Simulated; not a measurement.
Values are calculated unless marked as measured or tabulated.
Ga4+, configuration [Ne] 3s2 3p5 3d9 4d1 (not the ground configuration).

Code: a radial shooting solver on a logarithmic mesh with Libxc functionals. Model: scalar-relativistic Kohn-Sham, Wu-Cohen GGA, spin-polarised, spherical densities, point nucleus; open shells are filled with parallel spins first.

Energy parts (hartree):
total: -1934.02550
kinetic: 1967.10756
electron-nucleus: -4590.43583
Hartree: 761.84686
exchange-correlation: -72.54410

Orbitals (lengths in bohr, moments of r in powers of bohr):
1s up: occ. 1; eigenvalue (hartree) -378.8584; <r^2> 0.003180
1s down: occ. 1; eigenvalue (hartree) -378.8329; <r^2> 0.003179
2s up: occ. 1; eigenvalue (hartree) -49.25480; <r^2> 0.05599
2s down: occ. 1; eigenvalue (hartree) -49.20358; <r^2> 0.05594
2p up: occ. 3; eigenvalue (hartree) -43.28249; <r^2> 0.04455
2p down: occ. 3; eigenvalue (hartree) -43.23091; <r^2> 0.04450
3s up: occ. 1; eigenvalue (hartree) -8.18158; <r^2> 0.4725
3s down: occ. 1; eigenvalue (hartree) -8.06344; <r^2> 0.4750
3p up: occ. 3; eigenvalue (hartree) -6.35741; <r^2> 0.5103
3p down: occ. 2; eigenvalue (hartree) -6.24175; <r^2> 0.5141
3d up: occ. 5; eigenvalue (hartree) -3.35810; <r^2> 0.6209
3d down: occ. 4; eigenvalue (hartree) -3.25053; <r^2> 0.6310
4s up: occ. 0; eigenvalue (hartree) -2.11001; <r^2> 3.409
4s down: occ. 0; eigenvalue (hartree) -2.04021; <r^2> 3.369
4p up: occ. 0; eigenvalue (hartree) -1.68759; <r^2> 4.312
4p down: occ. 0; eigenvalue (hartree) -1.61293; <r^2> 4.226
4d up: occ. 1; eigenvalue (hartree) -1.09332; <r^2> 7.203

The highest occupied level is 4d up at -29.751 eV. The configuration is held as typed, so some empty levels lie below it. The density falls to 0.001 e/bohr^3 at r = 3.65 bohr.

Time and hardware: the calculation behind this needed 0.24 s of wall time on one thread (processor not recorded).
